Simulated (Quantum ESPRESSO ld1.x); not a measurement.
Q: Spin polarisation of the 2p5 shell in F. Start: [He] 2s2 2p(up 2.5, down 2.5); electrons of 2p are moved from spin down to spin up, other shells keep equal spins. All-electron calculation, scalar-relativistic Kohn-Sham, LDA (Slater exchange, VWN5 correlation), spin-polarised, spherical densities, point nucleus. Program: ld1.x of Quantum ESPRESSO 7.5. Estimate the energy gained and the exchange splitting at a moment of 1 Bohr magnetons.

A: At moment 1 the spin-polarisation energy is -0.396 eV and the 2p exchange splitting 1.584 eV, that is 1.584 eV per Bohr magneton; E = -I m^2/4 would give I = 1.583 eV.

Cost: of two timed runs behind this, the shorter took 1.4 s of wall time and the longer 1.5 s, on one thread (processor not recorded).
